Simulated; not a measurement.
Input (RPA@PBE/cc-pVTZ):

Input:
```yaml
crystal:
  periodic: [false, false, false]
  atoms:
    - {symbol: C, position_ang: [2.04205177, -0.33396203, 0.55618850]}
    - {symbol: C, position_ang: [1.17312820, -0.22762496, -0.44905678]}
    - {symbol: C, position_ang: [0.12428123, 0.70980036, -0.59108509]}
    - {symbol: C, position_ang: [-1.19655319, 0.59408667, -0.26517638]}
    - {symbol: C, position_ang: [-1.75609379, -0.62622332, 0.40700973]}
    - {symbol: H, position_ang: [2.83212017, -1.09086277, 0.57177971]}
    - {symbol: H, position_ang: [2.03870921, 0.31574137, 1.45017553]}
    - {symbol: H, position_ang: [0.39750806, 1.61405311, -1.14553169]}
    - {symbol: H, position_ang: [-1.89220269, 1.36721785, -0.57785336]}
    - {symbol: H, position_ang: [-1.70605695, -0.59965150, 1.50588007]}
    - {symbol: H, position_ang: [-2.80944667, -0.79164950, 0.14537531]}
    - {symbol: H, position_ang: [-1.18151645, -1.51130906, 0.10289457]}
basis:
  gaussian:
    orbitals: cc-pVTZ
hamiltonian:
  xc: pbe
total_charge: -1
magnetization: {spin_polarized: false}
correlation: {method: rpa, electrons: outside_noble_gas}
```

Output:

```
WARN dft: RAYON_NUM_THREADS=4 ignored (pool sized by the plan → 4); use --threads N
Functional definition: PBE
integrals: 0.59 GiB planned
1404 factors; integrals over basis functions are off by at most 1.1e-3 eV
mean field: 1.52 GiB planned
mean field evaluation 1: about -5281.3519 eV, gradient 6.2e1 eV
mean field evaluation 2: about -5281.3402 eV, gradient 6.2e1 eV
mean field evaluation 4: about -5290.6477 eV, gradient 1.6e1 eV
mean field evaluation 8: about -5291.3812 eV, gradient 5.6e-1 eV
mean field evaluation 16: about -5291.3819 eV, gradient 6.4e-4 eV
mean field evaluation 32: about -5261.2190 eV, gradient 3.1e1 eV
mean field -5291.38193125 eV, -194.4546993458 hartree, gradient 6.9e-6 eV, S^2 0.000000; 2 other end points of the search recorded, 0 dependent functions left out
5 core orbitals not correlated
reference -5260.16531763 eV, -193.3075099547 hartree; 14, 14 occupied and 229, 229 virtual orbitals, 1404 factors
Total energy: -5297.99907356 eV, -194.6978748407 hartree
```
